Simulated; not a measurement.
Reactions of AlCl2F, SMILES `[F][Al]([Cl])[Cl]`.

Calculated with an electronic-structure code (gas phase, PBE0-D4/def2-TZVP geometries, no zero-point term in ΔE). CBS: MP2 limit from def2 TZ/QZ plus the TZ coupled-cluster correction, frozen cores. Small cases extrapolate CCSD(T) itself. Open shells (•) are unrestricted, without spin–orbit coupling. Spin–orbit coupling would lower the free atoms: a little for Al, Cl, F. def2 core potentials past Kr. Bonds to Cd, Ge, I, Se, Sn are less sure, by a few kJ/mol each and by 10 to 20 or more in all where they break to atoms, as the def2 sets lack core-valence functions. Scalar relativity is left out up to krypton. One conformer a species, not always the lowest.

```tsv
reaction	HF/CBS(def2) (kJ/mol)	CCSD/CBS(def2) (kJ/mol)	CCSD(T)/CBS(def2) (kJ/mol)
`[F][Al]([Cl])[Cl]` + `OC(Cl)I` → `[Cl][Al]([Cl])[I]` + `OC(F)Cl`	-2	24	27
`[F][Al]([Cl])[Cl]` + CH₃SH → `C[S][Al]([F])[Cl]` + HCl	64	51	48
`[F][Al]([Cl])[Cl]` + `C=C[CH2][GeH]([F])[F]` → `C=C[CH2][Al]([Cl])[Cl]` + `[F][GeH]([F])[F]`	114	116	111
`[F][Al]([Cl])[Cl]` + `OBC(F)[SiH3]` → `F[CH]([SiH3])[Al]([F])[Cl]` + `OBCl`	90	80	77
`[F][Al]([Cl])[Cl]` + `O=C=[N][SnH2][Cl]` → `O=C=[N][Al]([F])[Cl]` + `[Cl][SnH2][Cl]`	-33	-25	-23
`[F][Al]([Cl])[Cl]` → Al• + 2 Cl• + F•	1133	1443	1475
`[F][Al]([Cl])[Cl]` + H₂S → `[SH][Al]([Cl])[Cl]` + H–F	81	64	61
`[F][Al]([Cl])[Cl]` + `[OH][Cd][SH]` → `[OH][Al]([F])[Cl]` + `[SH][Cd][Cl]`	-120	-100	-95
`[F][Al]([Cl])[Cl]` + `C=C([SiH3])[SeH]` → `[Cl][Al]([Cl])[SeH]` + `C=C(F)[SiH3]`	91	102	103
`[F][Al]([Cl])[Cl]` + H₂Se → `[Cl][Al]([Cl])[SeH]` + H–F	74	55	52
```

Largest T1 diagnostic: 0.018, for Al•.

Extrapolated directly: `[F][Al]([Cl])[Cl]` → Al• + 2 Cl• + F•.

Wall-clock times of runs on species here (2 to 12 atoms): PBE0-D4/def2-TZVP relaxation (26 runs), 0.6 s to 4.9 min each on 2 to 4 threads, plus one NVIDIA H100 GPU for one of the runs; PBE0-D4/def2-TZVP vibrational analysis (24 runs), 1.2 s to 5 min each on 2 to 4 threads, plus one NVIDIA H100 GPU for one of the runs. They ran on various AMD EPYC, Arm Neoverse and Intel Xeon processors (where recorded). Some hosts and some GPUs were shared with other jobs. The program was a development build.
